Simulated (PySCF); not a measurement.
Shapes and spin states of ZrO₂

Level of theory: TPSS in PySCF with Zr def2-TZVP with ECP28, O def2-TZVP; scalar-relativistic core potentials, no spin–orbit coupling; density-fitted integrals.

Relaxations began from a few typed shapes and spin states; open shells are unrestricted. The search is not exhaustive: other isomers or separated fragments can lie lower, and high-lying points may rest on an excited occupation.

Q: Order these stationary points by electronic energy, lowest first, in kJ/mol from the lowest minimum.
A. singlet C2v: Zr–O 1.786 Å (×2); O–Zr–O 107.4°
B. broken-symmetry Ms = 0 (⟨S²⟩ 0.80) C∞v: O–O 1.313 Å, Zr–O 1.817 Å; O–O–Zr 180.0°
C. triplet C2v: Zr–O 1.834 Å (×2); O–Zr–O 97.8°
D. singlet (closed shell, unstable to spin polarisation) C2v: O–O 1.497 Å, Zr–O 1.913 Å (×2); O–O–Zr 67.0° (×2), O–Zr–O 46.0°
E. singlet D∞h: Zr–O 1.868 Å (×2); O–Zr–O 180.0°

A: A (0.0), C (177.3), E (225.0), D (417.2), B (569.3).

Q: Which of them are minima?

A: By energy in kJ/mol, 0.0: minimum; 177.3: minimum; 225.0: saddle point, 2 imaginary modes; 417.2: minimum of the closed-shell surface only; 569.3: minimum.

Formally Zr is in oxidation state +4, d0. A d0 centre has no lone pair, yet it is C2v rather than linear: covalent bonding through the d orbitals favours lower symmetry. The polar-tensor charge on Zr, 1.73, is far below the formal one.

The electron or spin density has lower symmetry than the nuclear frame for the broken-symmetry Ms = 0 (⟨S²⟩ 0.80) C∞v at 569.3 kJ/mol.

Run times: 5 timed runs behind this (inputs of 3 atoms) needed 14 to 68 s of wall time each (median 20 s), on 2 to 4 threads of Arm Neoverse V2 or Intel Xeon 6975P-C (Granite Rapids), where recorded. Some hosts were shared with other jobs, which can slow a run.
